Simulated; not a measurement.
Conformers of `C[N](C)[In]([OH])[Cl]`, each relaxed with PBE0-D4/def2-TZVP. CBS adds the triple-zeta coupled-cluster correction to the MP2 limit.

Elements past krypton have def2 core potentials. Outer-core shells of In are correlated without core-valence functions. Spin–orbit coupling is left out.

Not all of them had a frequency check.

Conformer A:

Cartesian coordinates in Å:
```
C -1.165 -1.216 0.266
N -0.146 -0.247 -0.044
C 0.780 -0.684 -1.054
In -0.011 1.511 0.887
O 1.363 2.885 0.543
Cl -1.589 2.018 2.498
H -1.844 -0.842 1.035
H -1.769 -1.461 -0.621
H -0.730 -2.158 0.634
H 1.533 0.080 -1.263
H 1.315 -1.597 -0.750
H 0.269 -0.908 -2.002
H 1.993 2.617 -0.130
```

Conformer B:

Cartesian coordinates in Å:
```
C -0.614 1.412 -0.404
N 0.197 0.242 -0.180
C 1.537 0.350 -0.695
In -0.474 -1.367 0.768
O -2.314 -1.483 1.464
Cl 0.932 -3.193 1.078
H -0.715 1.630 -1.478
H -1.619 1.283 0.003
H -0.174 2.303 0.069
H 2.109 -0.560 -0.501
H 2.079 1.190 -0.236
H 1.537 0.518 -1.783
H -2.480 -2.326 1.894
```

Which is lowest in electronic energy at CCSD(T)/CBS (frozen core, def2 sets), and by how much? (Best estimate.)

The program gave: B; A lies 5.7 kJ/mol higher.

Give the energies relative to B (kJ/mol) with ωB97X-V/def2-TZVPP, ωB97M-V/def2-TZVPP, B2PLYP/def2-TZVPP, MP2/def2-TZVPP, SCS-MP2/def2-TZVPP, HF/def2-QZVPP, MP2/def2-QZVPP. (Estimate.)

Computed: 
```json
{"level": "ωB97X-V/def2-TZVPP", "A": "6.3"}
{"level": "ωB97M-V/def2-TZVPP", "A": "6.1"}
{"level": "B2PLYP/def2-TZVPP", "A": "6.5"}
{"level": "MP2/def2-TZVPP", "A": "6.1"}
{"level": "SCS-MP2/def2-TZVPP", "A": "6.1"}
{"level": "HF/def2-QZVPP", "A": "6.4"}
{"level": "MP2/def2-QZVPP", "A": "6.0"}
```

Wall-clock times of runs on species here (13 atoms): PBE0-D4/def2-TZVPP single point (2 runs), 1.7 to 2.2 s each; wB97X-V/def2-TZVPP single point (2 runs), 2.8 to 3.5 s each; wB97M-V/def2-TZVPP single point (2 runs), 3.5 to 4.4 s each; MP2/def2-QZVPP single point (2 runs), 4.3 to 7.5 s each; CCSD(T)/def2-TZVPP single point (2 runs), 5 to 7 s each; PBE0-D4/def2-TZVP relaxation (2 runs), 33 to 52 s each. They ran on one NVIDIA H100 GPU, with 2 threads of AMD EPYC 7R13. The hosts and some GPUs were shared with other jobs. The program was a development build.
